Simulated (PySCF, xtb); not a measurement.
Si(Cl)(F)2(NCO) (CClF2NOSi), SMILES N(=C=O)[Si](F)(F)Cl. The values are those of a single conformer.

Harmonic wavenumbers (cm⁻¹) from GFN2-xTB (xtb) at its own minimum, in rising order: 29, 56, 153, 161, 236, 238, 255, 493, 495, 520, 716, 878, 911, 1557, 2522.

Problem. What does B3LYP-D3(BJ)/def2-SVP (PySCF) give at its own minimum? (Estimate from the structure and the level; the computed values follow.)

Solution. 43, 53, 214, 216, 301, 324, 332, 530, 618, 620, 698, 917, 993, 1561, 2466. Paired by order, the mean absolute difference is 55 cm⁻¹ and the zero-point energies are 13.2 and 14.1 kcal/mol.
